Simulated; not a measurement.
Results of a calculation; reference values are marked as such.
Species: Mt. Configuration: [Hg] 5f14 6p5 6d7 7s2 7d1 (a chosen configuration; the ground configuration is not known). Level of theory: Dirac Kohn-Sham, exchange-only B88, spin-unpolarised, spherical densities, finite nucleus; open shells fill j = l - 1/2 first; Fermi nuclear charge, rms radius 6.02 fm (estimated from 0.836 A^(1/3) + 0.57 fm) (a radial shooting solver on a logarithmic mesh with Libxc functionals).

Spin-orbit splittings of the eigenvalues, e(l+1/2) - e(l-1/2), with zeta = 2 splitting/(2l+1) and mean radii in bohr:

shell  occ.  splitting (eV)  zeta (eV)  <r> j=l-1/2  <r> j=l+1/2
2p        6            9298       6199      0.03319      0.04605
3p        6            2233       1489       0.1038       0.1267
3d       10           394.9      158.0       0.1082       0.1145
4p        6           629.0      419.3       0.2364       0.2786
4d       10           104.5      41.82       0.2703       0.2818
4f       14           30.39      8.684       0.2615       0.2669
5p        6           175.8      117.2       0.4884       0.5730
5d       10           25.28      10.11       0.6107       0.6370
5f       14           4.934      1.410       0.7661       0.7853
6p        5               ?          ?        1.077        1.317
6d        7           2.496     0.9983        1.788        1.924
7d        1         0.02337   0.009347        11.16        11.55

Estimate the 6p splitting.

Answer. 33.93 eV (zeta = 22.62 eV).

Run time: the run behind this needed 0.26 s of wall time on one thread (processor not recorded).
